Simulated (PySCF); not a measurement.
# La(NC)3 at several levels of theory

Computed with PySCF 2.14.0 (density fitting, no spin-orbit coupling) at the geometry relaxed with PBE0:

```xyz
7
La(NC)3 (singlet)
La    0.0000    0.0000    0.0000
N     2.3331    0.0000    0.0000
C     3.5200    0.0000    0.0000
N    -1.1665    2.0205    0.0000
C    -1.7600    3.0485    0.0000
N    -1.1665   -2.0205    0.0000
C    -1.7600   -3.0484    0.0000
```

```json
{"level": "PBE0", "basis": "La lcecp-1-SVP with ECP46, N def2-SVP, C def2-SVP", "state": "singlet", "HOMO (eV)": "-8.57", "gap (eV)": "5.17", "charge on La1 (e)": "1.49", "population of f-type functions on La1 (polarisation alone where 4f lies in the core)": "0.07", "dipole about the centre of mass (D)": "0.00", "largest force component (eV/Å)": "0.00"}
{"level": "B3LYP", "basis": "the same", "state": "singlet", "HOMO (eV)": "-8.30", "gap (eV)": "4.59", "charge on La1 (e)": "1.40", "population of f-type functions on La1 (polarisation alone where 4f lies in the core)": "0.07", "dipole about the centre of mass (D)": "0.00", "largest force component (eV/Å)": "0.16"}
{"level": "PBE0", "basis": "La lcecp-1-TZVP with ECP46, N def2-TZVP, C def2-TZVP", "state": "singlet", "HOMO (eV)": "-8.72", "gap (eV)": "5.34", "charge on La1 (e)": "1.76", "population of f-type functions on La1 (polarisation alone where 4f lies in the core)": "0.10", "dipole about the centre of mass (D)": "0.00", "largest force component (eV/Å)": "0.93"}
```

In the lcecp rows the 4f levels are missing from HOMO and gap, and the state counts the valence alone.

Charges are Mulliken's, which hang on the basis. The relaxation used the grid (50, 194), these runs (75, 302) or, all-electron (x2c bases, spin-free X2C Hamiltonian), (99, 590).

Task: What does HF with La lcecp-1-SVP with ECP46, N def2-SVP, C def2-SVP give here?

Result: state singlet, HOMO (eV) -12.55, gap (eV) 11.75, charge on La1 (e) 1.86, population of f-type functions on La1 (polarisation alone where 4f lies in the core) 0.06, dipole about the centre of mass (D) 0.00, largest force component (eV/Å) 2.84. Time: 5.7 s on 2 threads of Arm Neoverse N1 (shared host), from an already converged density.

In the first row's basis the gap widens with exact exchange: 4.6 to 5.2 eV for B3LYP, PBE0 (a fixed share); 11.8 eV for Hartree–Fock (rising or full at long range).

A frequency check found unstable modes (1, the lowest at -28 cm⁻¹), so the relaxed geometry is a saddle point, or these are noise.
